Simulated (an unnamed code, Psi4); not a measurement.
Input for Psi4:
```
memory 2 GB

molecule {
1 2
In   -0.01769784    0.36759363    0.89775129
C     2.18799080    1.16977293    0.70122461
H     2.76210586    0.42379118    1.23999753
H     2.22758861    2.15105131    1.16173724
H     2.39608785    1.18612194   -0.36408780
C    -0.98582131   -1.25084585    2.09430197
H    -1.95685272   -1.46855813    1.64932627
H    -1.10815503   -0.91613224    3.12349966
H    -0.34276915   -2.13023535    2.05762486
C    -0.68393802    2.39536661   -0.09689251
H    -0.51177652    3.17973777    0.63233389
H    -1.73740560    2.22377920   -0.29208272
H    -0.09121499    2.51145826   -0.99882864
As   -0.10355377   -1.05252541   -1.83875029
H     0.55474527   -2.35296501   -2.13200987
H     0.36386285   -0.46921095   -3.12825232
H    -1.38113689   -1.50334922   -2.45211569
}

set {
  basis sto-3g
  reference uks
  scf_type pk
  puream true
  d_convergence 1e-8
  dft_radial_points 99
  dft_spherical_points 590
}

energy('blyp')
print_variables()
```

Question: Give the equivalent unnamed-code input.

Answer: This is not unique; one that fits is 
Unnamed-code input:
```yaml
crystal:
  periodic: [false, false, false]
  atoms:
    - {symbol: In, position_ang: [-0.01769784, 0.36759363, 0.89775129]}
    - {symbol: C, position_ang: [2.18799080, 1.16977293, 0.70122461]}
    - {symbol: H, position_ang: [2.76210586, 0.42379118, 1.23999753]}
    - {symbol: H, position_ang: [2.22758861, 2.15105131, 1.16173724]}
    - {symbol: H, position_ang: [2.39608785, 1.18612194, -0.36408780]}
    - {symbol: C, position_ang: [-0.98582131, -1.25084585, 2.09430197]}
    - {symbol: H, position_ang: [-1.95685272, -1.46855813, 1.64932627]}
    - {symbol: H, position_ang: [-1.10815503, -0.91613224, 3.12349966]}
    - {symbol: H, position_ang: [-0.34276915, -2.13023535, 2.05762486]}
    - {symbol: C, position_ang: [-0.68393802, 2.39536661, -0.09689251]}
    - {symbol: H, position_ang: [-0.51177652, 3.17973777, 0.63233389]}
    - {symbol: H, position_ang: [-1.73740560, 2.22377920, -0.29208272]}
    - {symbol: H, position_ang: [-0.09121499, 2.51145826, -0.99882864]}
    - {symbol: As, position_ang: [-0.10355377, -1.05252541, -1.83875029]}
    - {symbol: H, position_ang: [0.55474527, -2.35296501, -2.13200987]}
    - {symbol: H, position_ang: [0.36386285, -0.46921095, -3.12825232]}
    - {symbol: H, position_ang: [-1.38113689, -1.50334922, -2.45211569]}
basis:
  gaussian:
    orbitals: STO-3G
hamiltonian:
  xc: blyp
total_charge: 1
magnetization: {spin_polarized: true, initial_magnetization: 1}
accuracy: high
```

Both were run: Psi4 gave -8015.023166 Eh and the unnamed code -8015.023205 Eh, 0.039 mEh apart.
